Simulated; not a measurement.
Results at the PBE0-D4/def2-TZVP geometry: HOMO–LUMO gap (PBE/def2-TZVPP) 3.61 eV; HOMO energy (B3LYP/def2-TZVPP) -5.88 eV; ideal-gas entropy at 298 K and 1 bar (rigid rotor, harmonic PBE0-D4/def2-TZVP) 344 J/(mol·K).

Each molecule was computed in one conformer, which needn't be the lowest.

Problem. Which molecule gave them?
A. `B/C=C(/C)F`
B. `S[SiH]1BO1`
C. `CNC[TeH]`
D. `F[CH]1[O][AlH]1`

Solution. C. The others give `B/C=C(/C)F`: 4.00, -7.67, 315; `S[SiH]1BO1`: 3.75, -6.92, 309; `F[CH]1[O][AlH]1`: 3.12, -6.41, 286.

B3LYP here is the variant with VWN-RPA as its local correlation; programs differ in this.

Wall-clock times of runs on species here: PBE0-D4/def2-TZVP vibrational analysis (4 runs), 64 s to 3.1 min each. They ran on 2 to 4 threads of various Arm Neoverse and Intel Xeon processors (where recorded). Some shared hosts; development build.
